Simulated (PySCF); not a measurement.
# A survey of ¹⁹F NMR shifts

PySCF 2.14 calculation with NMR shieldings at PBE0/pcSseg-1/GIAO and GFN2-xTB structure; non-relativistic Hamiltonian, no solvent model, a single conformation, averaged over atoms made equivalent by symmetry, fast rotation or ring inversion.

Shieldings were converted by a linear fit to measured shifts: ¹⁹F: δ = 146.13 − 0.903σ +14.6 on sp3 carbon (rms 6.0 ppm, 223 shifts, 7.0 ppm with the 5 outliers that the fit left out vs CFCl3, solution or neat liquid). Occasional misses reach two or three times the rms, and more in compound classes unlike the fitted ones.

(1) Give the ¹⁹F shifts of `CC(=O)/P=P\C(F)(F)F`, `N#C[SiH2]C(F)(F)CF`.

(2) Order these by ¹⁹F shift, lowest first.
A. C/C(=C\C[SiH3])O[SiH2]CF
B. N#C/C(F)=C1/CC/C1=C\Cl
C. F[C@@H]1C[C@H]1C(Cl)(Cl)Cl
D. CC(=O)/P=P\C(F)(F)F
E. FC(F)(F)P1(=S)CCSCC1

Results:

(1) 
```csv
compound,environment,δ (ppm)
CC(=O)/P=P\C(F)(F)F,fluorine of a CF3 group (×3),-44.0
[N:1]#[C:2][SiH2:3][C:4]([F:5])([F:6])[CH2:7][F:8],F5/6: fluorine of a CF2 group (×2),-106.7
[N:1]#[C:2][SiH2:3][C:4]([F:5])([F:6])[CH2:7][F:8],F8: fluorine on an sp3 carbon,-223.5
```

(2) A (-279.5 ppm, fluorine on an sp3 carbon), C (-202.6 ppm, fluorine on an sp3 carbon), B (-135.9 ppm, vinylic fluorine), E (-77.3 ppm, fluorine of a CF3 group), D (-44.0 ppm, fluorine of a CF3 group).

Run times: 7 timed runs behind this (PBE0/pcSseg-1 NMR shielding; inputs of 12 to 22 atoms) took 19 s to 2.7 min of wall time each (median 40 s), on one thread of various Arm Neoverse and Intel Xeon processors (where recorded). Some hosts were shared with other jobs.
